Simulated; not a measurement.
Reactions of `[CH3][SnH2][SiH2]Cl`.

Gas-phase electronic energies from the program, PBE0-D4/def2-TZVP geometries. CCSD(T)/CBS is the MP2 limit (def2-TZVPP, def2-QZVPP) plus CCSD(T) − MP2 in def2-TZVPP, frozen cores. This one scheme is used for every species. def2 core potentials past Kr. For Mo, Se, Sn outer-core shells are correlated without core-valence functions, which leaves a few kJ/mol of doubt a bond. Scalar relativity is left out up to krypton. One conformer a species, not always the lowest.

| reaction | MP2/CBS(def2) (kcal/mol) | CCSD(T)/CBS(def2) (kcal/mol) |
| --- | --- | --- |
| `[CH3][SnH2][SiH2]Cl` + `N=CO` → `[CH3][SnH2][O]C=N` + `[SiH3]Cl` | 0.2 | 0.3 |
| `[CH3][SnH2][SiH2]Cl` + `CCN` → `CCN[SiH2]Cl` + `[CH3][SnH3]` | -10.6 | -10.0 |
| `[CH3][SnH2][SiH2]Cl` + CH₃SH → `C[S][SnH2][CH3]` + `[SiH3]Cl` | -10.2 | -8.9 |
| `[CH3][SnH2][SiH2]Cl` + `CC(C)[O][AlH2]` → `CC(C)(C)[O][AlH2]` + `Cl[SiH2][SnH3]` | 4.1 | 3.4 |
| `[CH3][SnH2][SiH2]Cl` + `[OH][Mo](=[S])(=[S])[Cl]` → `[CH3][SnH2][SiH2]O` + `[S]=[Mo](=[S])([Cl])[Cl]` | -10.8 | -5.2 |
| `[CH3][SnH2][SiH2]Cl` + ethanol → `CC[O][SnH2][CH3]` + `[SiH3]Cl` | -0.5 | -0.1 |
| `[CH3][SnH2][SiH2]Cl` → `[CH3][SnH3]` + `[SiH]Cl` | 58.0 | 53.4 |
| `[CH3][SnH2][SiH2]Cl` + H–F → `[CH3][SnH2][SiH2]F` + HCl | -4.2 | -5.6 |
| `[CH3][SnH2][SiH2]Cl` + H₂Se → `[CH3][SnH2][SeH]` + `[SiH3]Cl` | -15.8 | -14.4 |

Largest T1 diagnostic: 0.024, for `[OH][Mo](=[S])(=[S])[Cl]`.

Wall-clock times of runs on species here (2 to 17 atoms): PBE0-D4/def2-TZVPP single point (23 runs), 0.15 to 16 s each on 2 to 4 threads, plus one NVIDIA H100 GPU for 2 of the runs; PBE0-D4/def2-TZVP vibrational analysis (17 runs), 1.2 s to 4.1 min each on 2 to 4 threads. They ran on various AMD EPYC, Arm Neoverse and Intel Xeon processors (where recorded). Some hosts and some GPUs were shared, and the program was a development build.
